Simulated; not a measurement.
Reactions of `BN(C=C)[SiH2]Cl`.

Program: an electronic-structure code. Geometries: PBE0-D4/def2-TZVP. ΔE: electronic, gas phase. CCSD(T)/CBS adds triple-zeta CCSD(T) − MP2 to the extrapolated MP2 energy (def2 sets, frozen cores). This one scheme is used for every species, atoms too. For atomizations the MP2-based limit and the directly extrapolated one differ by several kJ/mol either way, and by 10 to 25 for some Ge, Se and Sn compounds, so smaller differences from it don't rank the levels. No spin–orbit coupling; open shells (•) take unrestricted orbitals. Spin–orbit coupling would lower the free atoms: a little for B, C, Cl, Si. Elements past krypton have def2 core potentials. For I outer-core shells are correlated without core-valence functions, so the limit isn't a true one: a few kJ/mol of doubt a bond, and 10 to 20 or more in all where bonds break to atoms. Each species was taken in one conformer, which may not be the lowest.

(1) Order these by ΔE at CCSD(T)/CBS, lowest first. (Estimate.)
A. `BN(C=C)[SiH2]Cl` + HCl → `C=CCl` + `BN[SiH2]Cl`
B. `BN(C=C)[SiH2]Cl` → `BNC=C` + `[SiH]Cl`
C. `BN(C=C)[SiH2]Cl` + `CN[SiH2]O` → `CN([SiH2]O)[SiH2]Cl` + `BNC=C`
D. `BN(C=C)[SiH2]Cl` + H₂ → `BN([SiH3])C=C` + HCl
E. `BN(C=C)[SiH2]Cl` + HI → `Cl[SiH2]I` + `BNC=C`
F. `BN(C=C)[SiH2]Cl` + `CB(N)N` → `BNB(C)N` + `C=CN[SiH2]Cl`
G. `BN(C=C)[SiH2]Cl` → B• + 2 C• + Cl• + 7 H• + N• + Si•
H. `BN(C=C)[SiH2]Cl` + CH₄ → `BN(C=C)[SiH2]C` + HCl

Largest T1 diagnostic: 0.014, for B•.

## Answers

(1) E (-0.44 eV), C (-0.26 eV), F (-0.04 eV), A (+0.10 eV), D (+0.87 eV), H (+1.09 eV), B (+2.47 eV), G (+51.02 eV).

Wall-clock times of runs on species here (2 to 16 atoms): PBE0-D4/def2-TZVP relaxation (17 runs), 0.15 to 75 s each on 2 to 4 threads, plus one NVIDIA H100 GPU for 2 of the runs; PBE0-D4/def2-TZVP vibrational analysis (16 runs), 0.15 s to 5.8 min each on 2 to 4 threads, plus one NVIDIA H100 GPU for one of the runs. They ran on various AMD EPYC, Arm Neoverse and Intel Xeon processors (where recorded). Some hosts and some GPUs were shared, and the program was a development build.
